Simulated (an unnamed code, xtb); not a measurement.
Final energies of C2H4OSi (drawn as OC1=C[SiH2]1), multiplicity 1 in kcal/mol relative to the start "torsions set: H5-O1-C2-Si4 = 0 deg", each level at its own relaxed geometry (xtb for GFN2-xTB, else the unnamed code in def2-TZVP; correlated levels with the program's default frozen cores; the unnamed code runs restricted). An optimiser finds the nearest stationary point, so a lower structure may exist.

MP2 started from a stationary point reached with PBE0/def2-TZVP, and so inherits that basin.

The structure taken as zero, at frozen-core MP2/def2-TZVP:

```xyz
8

O      1.3925    -1.4156    -0.1902
C      0.3847    -0.5255    -0.0975
C     -0.9265    -0.5681    -0.3779
Si    -0.4278     1.0563     0.2660
H      2.2000    -0.9841     0.1179
H     -1.6337    -1.2896    -0.7625
H     -0.7231     1.4873     1.6477
H     -0.2660     2.2394    -0.6036
```
Charge 0, spin multiplicity 1.

| start | ends at MP2 as | GFN2-xTB | PBE | PBE0 | MP2 |
|---|---|---|---|---|---|
| force-field geometry of the drawing | same bonds (Cs); against the zero: another conformation, C–C–O–H torsions 0° against 180° | -1.7 | 0.7 | 0.6 | 0.4 |
| torsions set: H5-O1-C2-Si4 = 0 deg | same bonds (Cs) | 0.0 | 0.0 | 0.0 | 0.0 |
